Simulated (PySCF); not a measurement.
Isomers of [C4H4F3S]- (charge -1), one GFN2-xTB conformer each. Single-point energies are computed at PBE0/pcSseg-1 (PySCF, gas phase, no added dispersion term), electronic only.

Problem. Rank them by PBE0/pcSseg-1 energy, lowest first (kJ/mol).
A. `[F:1][C:2]([F:3])([F:4])[CH2:5]/[CH:6]=[CH:7]/[S-:8]` (charge -1) with C2–C5–C6–C7 117°
B. `FC(F)(F)[C@@H]1C[C@H]1[S-]`

Solution. A (0.0), B (44.0).

As drawn, the higher has a three-membered ring, which the lower lacks. GFN2-xTB itself gives, in the same order: 0.0, 11.2. Both levels put the same isomer lowest.

---

Isomers of [C5H11O]- (charge -1), one GFN2-xTB conformer each. Single-point energies are computed at PBE0/pcSseg-1 (PySCF, gas phase, no added dispersion term), electronic only.

Question: Rank them by PBE0/pcSseg-1 energy, lowest first (kJ/mol).
A. `[CH3:1][CH:2]([CH3:3])[C@@H:4]([CH3:5])[O-:6]` (charge -1) with C1–C2–C4–C5 59°
B. `CC(C)(C)C[O-]`

Answer: B (0.0), A (1.1).

As drawn, the lower has a quaternary carbon, which the higher lacks. Neighbours under 21 kJ/mol apart (CC(C)(C)C[O-] and CC(C)[C@@H](C)[O-]) can change places with a better method, another conformer or zero-point energy. GFN2-xTB itself gives, in the same order: 0.0, 4.6. Both levels put the same isomer lowest.

Run times: 4 timed runs behind this (PBE0/pcSseg-1 NMR shielding; inputs of 12 to 17 atoms) took 9.3 to 37 s of wall time each, on one thread of various AMD EPYC and Arm Neoverse processors. The hosts were shared with other jobs, which can slow a run.
